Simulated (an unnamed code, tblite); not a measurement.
Forces on Fe(fmdiPr)2 (C₁₄H₃₀FeN₄) at its r2SCAN-D4/def2-SVP geometry. Total charge 0; quintet.

The xTB rows come from tblite. Single mean-field runs in def2-TZVP are fitted with def2-universal-jkfit.

GFN1-xTB (tblite), largest force 0.91 eV/Å:

```xyz
49
positions Å, forces eV/Å
Fe    0.047   -0.016    0.106    0.013   -0.007   -0.014
N    -1.543    1.229    0.365    0.717   -0.547   -0.079
C    -2.980    1.402    0.343   -0.208    0.863    0.220
C    -3.509    1.131   -1.066    0.005   -0.265   -0.450
C    -3.629    0.474    1.370   -0.009   -0.457    0.260
C    -0.705    2.184    0.734   -0.341    0.588    0.153
N     0.580    1.844    0.739   -0.404   -0.396   -0.184
C     1.630    2.791    1.086    0.374   -0.054   -0.010
C     1.663    3.994    0.138   -0.255    0.417   -0.288
C     1.546    3.223    2.553   -0.302    0.184    0.454
H    -3.223    2.452    0.614    0.041   -0.165   -0.041
H    -3.242    0.106   -1.373   -0.097    0.317    0.096
H    -4.606    1.234   -1.112    0.394   -0.006    0.104
H    -3.061    1.827   -1.792   -0.123   -0.181    0.294
H    -4.727    0.563    1.362    0.409    0.042   -0.064
H    -3.266    0.701    2.385   -0.094   -0.004   -0.355
H    -3.362   -0.573    1.145   -0.102    0.323    0.067
H    -1.068    3.197    1.014    0.149   -0.316   -0.074
H     2.580    2.242    0.956   -0.114    0.085    0.028
H     2.535    4.636    0.341   -0.258   -0.322   -0.004
H     0.758    4.615    0.251    0.280   -0.237   -0.029
H     1.715    3.657   -0.909   -0.012    0.047    0.363
H     0.628    3.805    2.741    0.291   -0.210   -0.088
H     2.406    3.853    2.834   -0.251   -0.263   -0.206
H     1.529    2.342    3.213    0.018    0.248   -0.265
N     0.620   -1.213   -1.441   -0.249    0.539    0.694
C     0.916   -1.329   -2.852    0.266   -0.852   -0.192
C    -0.341   -1.028   -3.669   -0.439    0.269   -0.089
C     2.060   -0.383   -3.220    0.258    0.453    0.066
C     0.811   -2.199   -0.578    0.253   -0.568   -0.296
N     0.534   -1.909    0.688   -0.090    0.410   -0.419
C     0.672   -2.888    1.757   -0.115    0.025    0.365
C    -0.188   -4.133    1.522   -0.200   -0.418   -0.325
C     2.139   -3.249    2.008    0.525   -0.145   -0.199
H     1.237   -2.371   -3.071   -0.049    0.165    0.038
H    -0.698   -0.010   -3.440    0.114   -0.314   -0.083
H    -0.144   -1.092   -4.751    0.013   -0.010    0.408
H    -1.148   -1.733   -3.417    0.313    0.182   -0.049
H     2.295   -0.429   -4.296   -0.154   -0.058    0.384
H     2.970   -0.632   -2.652   -0.325    0.010   -0.170
H     1.779    0.653   -2.968    0.087   -0.316   -0.098
H     1.178   -3.195   -0.911   -0.110    0.304    0.145
H     0.291   -2.391    2.667    0.059   -0.079   -0.109
H    -0.163   -4.803    2.397    0.038    0.331   -0.238
H     0.170   -4.710    0.652   -0.106    0.224    0.269
H    -1.235   -3.848    1.332    0.358   -0.031    0.074
H     2.570   -3.772    1.137   -0.165    0.189    0.273
H     2.245   -3.911    2.883   -0.157    0.268   -0.286
H     2.734   -2.339    2.184   -0.248   -0.259   -0.054
```

GFN2-xTB (tblite), largest force 1.08 eV/Å:

```
Fe -0.005 -0.030 -0.001
N -0.337 0.742 0.290
C 0.170 0.596 0.160
C -0.095 -0.256 -0.460
C -0.120 -0.439 0.260
C -0.111 0.091 0.025
N -0.294 1.018 0.191
C 0.063 -0.119 -0.027
C -0.121 0.504 -0.248
C -0.165 0.274 0.485
H -0.016 -0.109 -0.028
H -0.069 0.410 0.164
H 0.459 -0.006 0.088
H -0.167 -0.242 0.327
H 0.469 0.030 -0.044
H -0.129 -0.041 -0.415
H -0.071 0.432 0.057
H 0.057 -0.217 -0.050
H -0.207 0.034 0.007
H -0.323 -0.325 -0.040
H 0.353 -0.290 -0.030
H -0.021 0.079 0.430
H 0.362 -0.254 -0.110
H -0.317 -0.284 -0.183
H 0.011 0.313 -0.305
N 0.335 -0.718 -0.294
C 0.115 -0.601 0.172
C -0.427 0.263 -0.190
C 0.283 0.439 -0.043
C 0.064 -0.075 -0.093
N 0.241 -1.012 -0.274
C -0.064 0.103 0.059
C -0.189 -0.514 -0.187
C 0.525 -0.237 -0.064
H -0.022 0.111 -0.017
H 0.175 -0.410 -0.044
H -0.017 -0.011 0.468
H 0.356 0.245 -0.083
H -0.148 -0.048 0.447
H -0.376 0.049 -0.215
H 0.070 -0.426 -0.073
H -0.063 0.212 0.058
H 0.059 -0.024 -0.201
H 0.017 0.335 -0.310
H -0.128 0.274 0.344
H 0.427 -0.060 0.079
H -0.205 0.226 0.337
H -0.122 0.293 -0.343
H -0.283 -0.325 -0.075
```

PBE-D4/def2-TZVP (unnamed code), largest force 0.35 eV/Å:

```
Fe 0.016 -0.022 0.003
N 0.142 -0.146 -0.005
C -0.062 0.120 0.022
C -0.020 -0.044 -0.137
C -0.024 -0.103 0.096
C -0.113 0.312 0.094
N -0.041 -0.181 -0.080
C 0.165 -0.038 -0.004
C -0.021 0.108 -0.092
C -0.036 0.038 0.136
H 0.032 -0.044 -0.009
H -0.028 0.064 0.011
H 0.061 -0.001 0.016
H -0.033 -0.041 0.040
H 0.062 0.007 -0.013
H -0.030 -0.012 -0.057
H -0.034 0.059 0.016
H 0.013 -0.100 -0.030
H -0.067 0.012 0.004
H -0.042 -0.043 -0.001
H 0.053 -0.037 -0.007
H 0.003 0.022 0.061
H 0.056 -0.031 -0.008
H -0.041 -0.036 -0.028
H 0.005 0.054 -0.035
N -0.034 0.145 0.133
C 0.036 -0.113 -0.063
C -0.128 0.045 -0.052
C 0.102 0.102 -0.001
C 0.113 -0.298 -0.103
N -0.081 0.194 -0.038
C -0.038 0.027 0.166
C -0.080 -0.109 -0.047
C 0.147 -0.029 -0.005
H -0.016 0.043 0.031
H 0.016 -0.061 -0.025
H 0.001 -0.001 0.064
H 0.046 0.041 -0.022
H -0.027 -0.010 0.059
H -0.048 0.013 -0.042
H 0.023 -0.056 -0.031
H -0.034 0.093 0.014
H 0.021 -0.010 -0.065
H 0.006 0.045 -0.039
H -0.022 0.033 0.051
H 0.060 -0.020 0.017
H -0.025 0.027 0.054
H -0.020 0.037 -0.045
H -0.033 -0.055 -0.006
```

Wall-clock times with 49 atoms in the input: PBE-D4/def2-TZVP single point in the unnamed code, 24 s on one NVIDIA H100 GPU, with 2 threads of AMD EPYC 7R13. The hosts and some GPUs were shared, and the unnamed code was a development build.
